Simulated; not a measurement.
Values are calculated unless marked as measured or tabulated.
Task: The mean radii <r> (bohr) of the occupied orbitals of an atom or ion are listed with their occupations. Level of theory: non-relativistic Kohn-Sham, LDA (Slater exchange, VWN5 correlation), spin-polarised, spherical densities, point nucleus (a radial shooting solver on a logarithmic mesh with Libxc functionals).

| orbital | occ. | <r> |
|---|---|---|
| 1s | 2 | 0.01280 |
| 2s | 2 | 0.05309 |
| 2p | 6 | 0.04464 |
| 3s | 2 | 0.1298 |
| 3p | 6 | 0.1223 |
| 3d | 10 | 0.1050 |
| 4s | 2 | 0.2658 |
| 4p | 6 | 0.2622 |
| 4d | 10 | 0.2526 |
| 4f | 14 | 0.2306 |
| 5s | 2 | 0.5111 |
| 5p | 6 | 0.5204 |
| 5d | 10 | 0.5414 |
| 5f | 14 | 0.5895 |
| 6s | 2 | 1.018 |
| 6p | 6 | 1.080 |
| 6d | 10 | 1.266 |
| 7s | 2 | 2.353 |
| 7p | 6 | 2.796 |

Name the element and its charge. Open shells, if any, are filled with parallel spins first.

Result: Z = 118, oganesson, charge 0: Og in [Rn] 5f14 6d10 7s2 7p6. The 1s radius gives Z: for a bare nucleus <r> = 1.5/Z, 0.01271 bohr for Z = 118, and screening makes it slightly larger (0.01280 here). The occupations add up to 118, and the charge is Z minus that.

Timing: the run behind this took 0.57 s of wall time on one thread of Intel Xeon Platinum 8259CL. The host was shared with other jobs, which can slow a run.
